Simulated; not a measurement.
Species: Es+. Configuration: [Rn] 5f11 7s1.

Method: scalar-relativistic Kohn-Sham, PW91, spin-unpolarised, spherical densities, finite nucleus; Fermi nuclear charge, rms radius 5.85 fm (estimated from 0.836 A^(1/3) + 0.57 fm); computed with a radial shooting solver on a logarithmic mesh with Libxc functionals.

Energy parts (eV):
part                       energy
total                  -919657.82
kinetic                1117545.52
electron-nucleus      -2360629.68
Hartree                 338185.84
exchange-correlation    -14759.49

Orbitals (lengths in bohr, moments of r in powers of bohr; r(90%) holds 90 % of the orbital's charge):
| orbital | occ. | eigenvalue (eV) | <r> | <r^2> | r(90%) |
|---|---|---|---|---|---|
| 1s | 2 | -139003.3 | 0.01220 | 0.0002114 | 0.0228 |
| 2s | 2 | -26756.66 | 0.05115 | 0.003125 | 0.0802 |
| 2p | 6 | -21612.01 | 0.04872 | 0.002916 | 0.0799 |
| 3s | 2 | -6915.500 | 0.1322 | 0.02005 | 0.195 |
| 3p | 6 | -5511.048 | 0.1382 | 0.02218 | 0.207 |
| 3d | 10 | -4425.880 | 0.1262 | 0.01860 | 0.195 |
| 4s | 2 | -1838.937 | 0.2841 | 0.09107 | 0.406 |
| 4p | 6 | -1381.481 | 0.3093 | 0.1086 | 0.446 |
| 4d | 10 | -968.1859 | 0.3197 | 0.1174 | 0.471 |
| 4f | 14 | -547.5254 | 0.3100 | 0.1117 | 0.476 |
| 5s | 2 | -425.2086 | 0.5779 | 0.3732 | 0.814 |
| 5p | 6 | -278.9656 | 0.6549 | 0.4812 | 0.930 |
| 5d | 10 | -138.2914 | 0.7578 | 0.6522 | 1.10 |
| 5f | 11 | -11.3366 | 1.153 | 1.662 | 1.87 |
| 6s | 2 | -64.7666 | 1.278 | 1.826 | 1.82 |
| 6p | 6 | -31.3729 | 1.629 | 2.999 | 2.37 |
| 7s | 1 | -9.4667 | 3.537 | 14.09 | 5.16 |

The highest occupied level is 7s at -9.467 eV. For comparison, the ionisation energy in NIST's Atomic Spectra Database is 12.2 eV (semi-empirical). In exact Kohn-Sham theory the highest level is minus the ionisation energy, but local and semilocal functionals leave it too shallow, through self-interaction and a potential that decays too fast; potentials with the right tail come closer. The density falls to 0.001 e/bohr^3 at r = 4.37 bohr. The electron density at the nucleus is 1.256e+07 e/bohr^3 (large components only).

Beside tabulated values, note that spin-unpolarised runs miss the spin-polarisation part of the exchange energy of open shells, and scalar-relativistic runs lack spin-orbit coupling.

Time and hardware: the calculation behind this needed 0.26 s (wall time) on one thread (processor not recorded).
